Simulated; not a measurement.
The input (input.yaml):

```yaml
crystal:
  periodic: [false, false, false]
  atoms:
    - { symbol: Si, position_ang: [0.110065, 1.434898, -0.082111] }
    - { symbol: C, position_ang: [1.239721, -0.034762, -0.33348] }
    - { symbol: H, position_ang: [-0.313502, 2.054721, -1.36256] }
    - { symbol: H, position_ang: [-1.064782, 1.090851, 0.766867] }
    - { symbol: Cl, position_ang: [1.179804, 2.867524, 0.986002] }
    - { symbol: H, position_ang: [-1.750732, -1.051381, -0.896536] }
    - { symbol: F, position_ang: [-1.61769, -0.47022, -1.586842] }
    - { symbol: H, position_ang: [-0.032747, -1.621453, 0.889747] }
    - { symbol: O, position_ang: [-0.945249, -1.911167, 1.027381] }
    - { symbol: H, position_ang: [0.708448, -0.808997, -0.906665] }
    - { symbol: H, position_ang: [2.131107, 0.265248, -0.90642] }
    - { symbol: H, position_ang: [1.597948, -0.435056, 0.630122] }
    - { symbol: H, position_ang: [-1.242289, -1.380206, 1.774395] }
basis:
  gaussian: { orbitals: def2-SVP }
hamiltonian:
  xc: pbe0
  dispersion: d4
relax:
  f_tol: 0.03
  max_steps: 50
```

Command:

```bash
$ dft run input.yaml --threads 2 --pin off --max-ram 3072MiB --backend cpu --events-out ev --progress --plain --runs-dir out
```

Hardware: 2 threads of AMD EPYC 9R14 (Zen 4), with other jobs on the host.

Q: Roughly how long does this run take, and how much memory?

A: 32 s, with a peak of 0.3 GiB, for 12 ionic steps.
